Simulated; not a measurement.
Breaking the Si1–I2 bond in H3ISi (SMILES [SiH3]I) (multiplicity 1 held, fragments rigid). Energies count from the point at 2.459 Å.
Geometry at that point (charge 0, multiplicity 1):
```xyz
5

Si    -1.8413     0.0490     0.0181
I      0.6169    -0.0164    -0.0060
H     -2.2729     1.4257    -0.2930
H     -2.3038    -0.3479     1.3622
H     -2.3415    -0.8938    -1.0014
```

R- and RO- levels are restricted; in cc, def2 and unpolarised 6-31G sets they are followed outwards from rest. Active spaces are followed from a long bond inwards. Levels need not reach the same state.

Frozen-core correlation. Filled d and f shells under p-block atoms count as core.

Codes used: the program.  In def2 rows elements past Kr take small-core potentials, without spin–orbit coupling.

R-PBE/def2-TZVPP gives 91.84 kcal/mol for the energy at R = 7.869 Å.

**Question.** Predict the shift from PBE, with its sign, for: R-r2SCAN/def2-TZVPP, R-wB97X-V/def2-TZVPP, R-MP2/def2-TZVPP, R-CCSD(T)/def2-TZVPP, SC-NEVPT2 on CASSCF(6,4)/def2-TZVPP, FIC-MRCISD+Q on CASSCF(6,4)/def2-TZVPP.

**Answer.** R-r2SCAN/def2-TZVPP 7.73; R-wB97X-V/def2-TZVPP 47.39; R-MP2/def2-TZVPP 0.45; R-CCSD(T)/def2-TZVPP -58.41; SC-NEVPT2 on CASSCF(6,4)/def2-TZVPP -15.71; FIC-MRCISD+Q on CASSCF(6,4)/def2-TZVPP -14.98 kcal/mol. 3 of 6 lie above PBE; the widest gap is to R-CCSD(T)/def2-TZVPP. That value, far below both multireference ones, is a failure of restricted coupled cluster, whose curve turns over as the bond is pulled this far apart, and not the bond's true energy.

Doubts at one or more of the structures used: a restricted determinant that unrestricted orbitals would lower (R-PBE/def2-TZVPP, R-r2SCAN/def2-TZVPP, R-wB97X-V/def2-TZVPP, R-MP2/def2-TZVPP, R-CCSD(T)/def2-TZVPP); other coupled-cluster roots lie near (R-CCSD(T)/def2-TZVPP); T1 above 0.05 (R-CCSD(T)/def2-TZVPP); active orbitals that take no part (SC-NEVPT2 on CASSCF(6,4)/def2-TZVPP, FIC-MRCISD+Q on CASSCF(6,4)/def2-TZVPP).
